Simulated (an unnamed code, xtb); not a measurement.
One start relaxed at several levels (xtb for GFN2-xTB, else the unnamed code in def2-TZVP; the unnamed code runs restricted): boroxine (intended: SMILES B1OBOBO1), every atom displaced at random, sigma 0.10 A.

```xyz
9

B     -1.0953    -0.0906     0.7539
O      0.2323    -0.8628     1.0901
B      1.1824    -0.9480     0.2868
O      0.8123     0.0497    -0.9660
B     -0.1163     1.0195    -1.0140
O     -1.2135     0.7724    -0.1940
H     -1.7841    -0.1942     1.5949
H      2.1297    -1.3291     0.3399
H     -0.1476     1.5831    -1.8914
```
Charge 0, spin multiplicity 1.

Bonds are judged by distance (1.2 times the sum of covalent radii, 1.32 for bridging hydrogen, 1.5 where pieces are held stiffly; atoms across a flat four-ring of two O, N, S or halogen bridges, and doubly bridged s-block atoms, are not joined).

| level | first stationary point | lowering from it (kcal/mol) | final structure | point group | B–O bonds (Å) | B–H bonds (Å) | lowest mode (cm⁻¹) | rough cost (core-s, shared machine) |
|---|---|---|---|---|---|---|---|---|
| GFN2-xTB | minimum | 0.0 | same bonds | D3h | 1.360 | 1.170 | 224 | - |
| PBE | minimum | 0.0 | same bonds | D3h | 1.384 | 1.197 | 199 | 100 |
| PBE0 | minimum | 0.0 | same bonds | D3h | … | … | … | 200 |

Estimate the withheld PBE0 entries.


- PBE0, B–O bonds (Å): 1.372
- PBE0, B–H bonds (Å): 1.190 to 1.191
- PBE0, lowest mode (cm⁻¹): 208
